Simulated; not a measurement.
Program: an electronic-structure code.

Input:

```yaml
crystal:
  periodic: [false, false, false]
  atoms:
    - { symbol: C, position_ang: [-1.10377, -0.715837, 1.520625] }
    - { symbol: C, position_ang: [-0.372817, -0.625159, 0.38497] }
    - { symbol: "N", position_ang: [0.149338, -1.716814, -0.273898] }
    - { symbol: B, position_ang: [-0.07917, 0.804056, -0.236248] }
    - { symbol: C, position_ang: [1.199386, 1.087157, -1.10942] }
    - { symbol: O, position_ang: [-0.95026, 1.819971, -0.023768] }
    - { symbol: H, position_ang: [-1.303882, -1.667378, 2.024902] }
    - { symbol: H, position_ang: [-1.497139, 0.179917, 2.006748] }
    - { symbol: H, position_ang: [0.918135, -1.55157, -0.90838] }
    - { symbol: H, position_ang: [0.20542, -2.597643, 0.222176] }
    - { symbol: H, position_ang: [1.355586, 2.161937, -1.279313] }
    - { symbol: H, position_ang: [2.111428, 0.659321, -0.661627] }
    - { symbol: H, position_ang: [1.083217, 0.611505, -2.100663] }
    - { symbol: H, position_ang: [-1.728372, 1.521238, 0.462798] }
basis:
  gaussian: { orbitals: def2-SVP }
hamiltonian:
  xc: pbe0
  dispersion: d4
neb:
  order_check: false
  images: 7
  f_tol: 0.03
  max_iterations: 8
  final_atoms:
    - { symbol: C, position_ang: [-1.67130351, -1.53324393, 0.3868222] }
    - { symbol: C, position_ang: [-0.48350164, -1.78156173, 0.43113872] }
    - { symbol: "N", position_ang: [0.83783276, -2.02305474, 0.41960435] }
    - { symbol: B, position_ang: [0.19390147, 1.28490818, 0.37319891] }
    - { symbol: C, position_ang: [0.58127983, 1.15422418, -1.14259442] }
    - { symbol: O, position_ang: [-0.88106337, 1.96666339, 0.82898109] }
    - { symbol: H, position_ang: [-2.7227622, -1.32338153, 0.37510468] }
    - { symbol: H, position_ang: [0.90676383, 0.82786213, 1.24969848] }
    - { symbol: H, position_ang: [1.39725718, -1.31291841, 0.88572429] }
    - { symbol: H, position_ang: [1.1128875, -2.96688632, 0.67081425] }
    - { symbol: H, position_ang: [1.48776738, 1.75888677, -1.32874661] }
    - { symbol: H, position_ang: [0.8514496, 0.11489448, -1.38897592] }
    - { symbol: H, position_ang: [-0.19942511, 1.48932029, -1.84478451] }
    - { symbol: H, position_ang: [-1.42398371, 2.31498824, 0.11291649] }
  initial_path: idpp
  optimiser: cg
```

Launched with:

```bash
$ dft run input.yaml --threads 2 --pin off --max-ram 3072MiB --backend cpu --events-out ev --progress --plain --runs-dir out
```

Task: What happens when this is run?

Result: The input was rejected before any iteration.

```
Error: YAML parse error: error: line 44 column 14: unknown variant `cg`, expected one of quadratic_models, fire, lbfgs
  --> <input>:44:14
   |
42 |     - { symbol: H, position_ang: [-1.42398371, 2.31498824, 0.11291649] }
43 |   initial_path: idpp
44 |   optimiser: cg
   |              ^ unknown variant `cg`, expected one of quadratic_models, fire, lbfgs
```

The PBE0-D4/def2-SVP path search behind this (14 atoms in its input) lasted 0.02 s of wall time on 2 threads of Arm Neoverse V1. The host was shared with other jobs. The program was a development build.
